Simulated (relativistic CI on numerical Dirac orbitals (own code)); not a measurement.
# Forbidden lines of No¹⁴⁺

Computed by Dirac-Coulomb-Breit CI, orbitals from a KLI potential per configuration, QED by a radiative potential, unscaled Slater integrals (own radial code, finite nucleus).

Configuration list (outside the closed core [Xe] 4f14 5d10): 5f⁷6s²6p, 5f⁹6s, 5f⁷6s²7s. The list is cut by size and lacks configurations that can hold low levels.

```
λ vac (nm)              Lower              Upper  Type   A (s⁻¹)  log gf
    166.08   5f⁷6s²6p ⁹P3 [1]  5f⁷6s²6p ⁵H4 [19]    M1  1.65e+02   -6.21
    166.86   5f⁷6s²6p ⁹P3 [1]  5f⁷6s²6p ⁵P2 [18]    M1  1.82e+02   -6.42
    167.27   5f⁷6s²6p ⁹P3 [1]  5f⁷6s²6p ⁵D3 [17]    M1  4.74e+02   -5.86
    198.96   5f⁷6s²6p ⁹P3 [1]  5f⁷6s²6p ⁷F4 [12]    M1  1.05e+02   -6.25
    205.44   5f⁷6s²6p ⁹P3 [1]  5f⁷6s²6p ⁵P3 [10]    M1  3.53e+01   -6.81
    210.58   5f⁷6s²6p ⁷P4 [2]  5f⁷6s²6p ⁵I5 [20]    M1  8.85e+00   -7.19
    211.42   5f⁷6s²6p ⁷P4 [2]  5f⁷6s²6p ⁵H4 [19]    M1  1.64e+02   -6.00
    213.35   5f⁷6s²6p ⁷P4 [2]  5f⁷6s²6p ⁵D3 [17]    M1  1.80e+02   -6.07
    219.34   5f⁷6s²6p ⁹P3 [1]   5f⁷6s²6p ⁵H4 [8]    M1  7.30e+01   -6.32
    227.29   5f⁷6s²6p ⁷P4 [2]  5f⁷6s²6p ⁵F5 [16]    M1  7.09e+01   -6.22
    233.27   5f⁷6s²6p ⁹P3 [1]   5f⁷6s²6p ⁵H3 [6]    M1  1.36e+02   -6.11
    240.09   5f⁷6s²6p ⁹P3 [1]   5f⁷6s²6p ⁷D2 [5]    M1  4.58e+02   -5.70
    267.58   5f⁷6s²6p ⁹P3 [1]   5f⁷6s²6p ⁵I4 [4]    M1  1.62e+01   -6.81
    267.75   5f⁷6s²6p ⁷P4 [2]  5f⁷6s²6p ⁷F4 [12]    M1  1.80e+01   -6.76
    279.62   5f⁷6s²6p ⁷P4 [2]  5f⁷6s²6p ⁵P3 [10]    M1  2.50e+02   -5.69
    306.01   5f⁷6s²6p ⁷P4 [2]   5f⁷6s²6p ⁵H4 [8]    M1  2.12e+02   -5.57
    318.47   5f⁷6s²6p ⁹P3 [1]   5f⁷6s²6p ³D3 [3]    M1  2.98e+02   -5.50
    326.68   5f⁷6s²6p ³D3 [3]  5f⁷6s²6p ⁵H3 [21]    M1  4.92e+01   -6.26
    333.83   5f⁷6s²6p ⁷P4 [2]   5f⁷6s²6p ⁵H3 [6]    M1  1.18e+02   -5.86
    347.08   5f⁷6s²6p ³D3 [3]  5f⁷6s²6p ⁵H4 [19]    M1  3.47e+01   -6.25
    350.52   5f⁷6s²6p ³D3 [3]  5f⁷6s²6p ⁵P2 [18]    M1  1.96e+02   -5.74
    385.68   5f⁷6s²6p ⁵I4 [4]  5f⁷6s²6p ⁵D4 [23]    M1  1.01e+02   -5.69
    405.85   5f⁷6s²6p ⁵I4 [4]  5f⁷6s²6p ⁵H3 [21]    M1  5.82e+01   -6.00
    408.86   5f⁷6s²6p ⁷P4 [2]   5f⁷6s²6p ⁵I4 [4]    M1  1.87e+02   -5.37
    437.82   5f⁷6s²6p ⁵I4 [4]  5f⁷6s²6p ⁵H4 [19]    M1  9.51e+01   -5.61
    491.16   5f⁷6s²6p ⁷D2 [5]  5f⁷6s²6p ⁵H3 [21]    M1  3.73e+01   -6.02
    511.83   5f⁷6s²6p ⁵I4 [4]  5f⁷6s²6p ⁵F5 [16]    M1  3.81e+01   -5.78
    522.39   5f⁷6s²6p ⁵H3 [6]  5f⁷6s²6p ⁵H3 [21]    M1  1.35e+02   -5.41
    530.20   5f⁷6s²6p ³D3 [3]  5f⁷6s²6p ⁷F4 [12]    M1  9.87e+01   -5.43
    554.25   5f⁷6s²6p ⁷D1 [7]  5f⁷6s²6p ⁷F0 [22]    M1  2.65e+02   -5.91
    576.59   5f⁷6s²6p ⁵H3 [6]  5f⁷6s²6p ⁵H4 [19]    M1  1.78e+01   -6.10
    578.85   5f⁷6s²6p ³D3 [3]  5f⁷6s²6p ⁵P3 [10]    M1  1.62e+02   -5.24
    586.14   5f⁷6s²6p ⁵H3 [6]  5f⁷6s²6p ⁵P2 [18]    M1  2.91e+01   -6.13
    591.12   5f⁷6s²6p ⁵H3 [6]  5f⁷6s²6p ⁵D3 [17]    M1  3.79e+01   -5.86
    684.01   5f⁷6s²6p ⁵H4 [8]  5f⁷6s²6p ⁵H4 [19]    M1  3.91e+01   -5.61
    722.71   5f⁷6s²6p ⁷K5 [9]  5f⁷6s²6p ⁵I5 [20]    M1  2.85e+01   -5.61
    774.41   5f⁷6s²6p ⁹P3 [1]   5f⁷6s²6p ⁷P4 [2]    M1  3.56e+01   -5.54
    775.84   5f⁷6s²6p ⁵I4 [4]  5f⁷6s²6p ⁷F4 [12]    M1  4.55e+01   -5.43
    871.98   5f⁷6s²6p ³D3 [3]   5f⁷6s²6p ⁵H3 [6]    M1  3.89e+01   -5.51
    883.61   5f⁷6s²6p ⁵H4 [8]  5f⁷6s²6p ⁵F5 [16]    M1  3.12e+01   -5.40
    975.54   5f⁷6s²6p ³D3 [3]   5f⁷6s²6p ⁷D2 [5]    M1  1.95e+01   -5.86
    986.11  5f⁷6s²6p ⁷F4 [12]  5f⁷6s²6p ⁵I5 [20]    M1  3.04e+01   -5.31
    1004.9  5f⁷6s²6p ⁷F4 [12]  5f⁷6s²6p ⁵H4 [19]    M1  2.31e+01   -5.50
    1087.7   5f⁷6s²6p ⁵I4 [4]   5f⁷6s²6p ⁷K5 [9]    M1  2.45e+01   -5.32
    1216.5   5f⁷6s²6p ⁵I4 [4]   5f⁷6s²6p ⁵H4 [8]    M1  2.25e+01   -5.35
```

Terms are leading LS components. Brackets give the number of a level in order of energy, since labels repeat. The list gives strong lines, with weight on those to low levels, among the lowest 200 of 2978 levels, so that lines to higher ones, which can be the strongest, are missing. Levels whose partners in the same complex of configurations lie outside the list can be far off, and so can their lines. Rates are taken at the computed energies, electric ones in the length gauge.

At this charge energies of transitions that change n are usually good to better than 1 %, and those within a shell (Δn = 0) to a few per cent. Terms inside the open d or f shell come out 10 to 20 % too wide with unscaled integrals. Levels and lines within the n = 5 or 6 shells can be off by up to 10 % or somewhat more, and those that change n by about 2 %, since core polarisation is missing.

LS names give the leading component of a level, which can be under half, so a name can repeat, a term be missing and a line seem to break the LS rules.

The run behind this needed 1.8 s of wall time on one thread (processor not recorded).
